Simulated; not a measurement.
Reactions of `BC(N)=[CH][SnH3]`.

Isolated molecules relaxed with PBE0-D4/def2-TZVP; ΔE leaves out vibrations. CBS: MP2 limit from def2 TZ/QZ plus the TZ coupled-cluster correction, frozen cores. This one scheme is used for every species. Double bonds are as drawn, so ΔE can hold a change between cis and trans. DFT in def2-TZVPP. B3LYP here is the variant with VWN-RPA as its local correlation; programs differ in this. def2 core potentials past Kr. For As, Sn outer-core shells are correlated without core-valence functions, which leaves a few kJ/mol of doubt a bond. Scalar relativity is left out up to krypton. Each species was taken in one conformer, which may not be the lowest. Close contacts that the SMILES don't draw, and that count in the energies: H···Al 2.02 Å in `B[NH][Al]([F])[SH]`.

| reaction | r2SCAN-D4 (kJ/mol) | B3LYP-D4 (kJ/mol) | CCSD/CBS(def2) (kJ/mol) | PBE-D4 (kJ/mol) | CCSD(T)/CBS(def2) (kJ/mol) |
| --- | --- | --- | --- | --- | --- |
| `B/C(N)=[CH]/[SnH3]` + `N[AsH2]` → `B[AsH]N` + `N/C=[CH]/[SnH3]` | 2 | 9 | 2 | 3 | 4 |
| `B/C(N)=[CH]/[SnH3]` + `O[SiH2]S[SiH3]` → `BO[SiH2]S[SiH3]` + `N/C=[CH]/[SnH3]` | -111 | -114 | -114 | -104 | -110 |
| `B/C(N)=[CH]/[SnH3]` + `NC(F)S` → `BNC(F)S` + `N/C=[CH]/[SnH3]` | -114 | -115 | -116 | -111 | -114 |
| `B/C(N)=[CH]/[SnH3]` + `C=CS` → `BSC=C` + `N/C=[CH]/[SnH3]` | -90 | -84 | -85 | -87 | -85 |
| `B/C(N)=[CH]/[SnH3]` + `[NH2][Al]([F])[SH]` → `B[NH][Al]([F])[SH]` + `N/C=[CH]/[SnH3]` | -105 | -96 | -99 | -102 | -99 |
| `B/C(N)=[CH]/[SnH3]` + `F[SiH2]N[SiH3]` → `BN([SiH3])[SiH2]F` + `N/C=[CH]/[SnH3]` | -94 | -95 | -97 | -90 | -95 |

Largest T1 diagnostic: 0.014, for `B[AsH]N`.

Wall times of runs on species here (6 to 13 atoms): PBE-D4/def2-TZVPP single point (14 runs), 0.7 to 12 s each on 2 to 4 threads, plus one NVIDIA H100 GPU for one of the runs; PBE0-D4/def2-TZVP vibrational analysis (8 runs), 20 s to 2.2 min each on 2 to 4 threads, plus one NVIDIA H100 GPU for one of the runs. They ran on various AMD EPYC, Arm Neoverse and Intel Xeon processors (where recorded). Some hosts and some GPUs were shared, and the program was a development build.
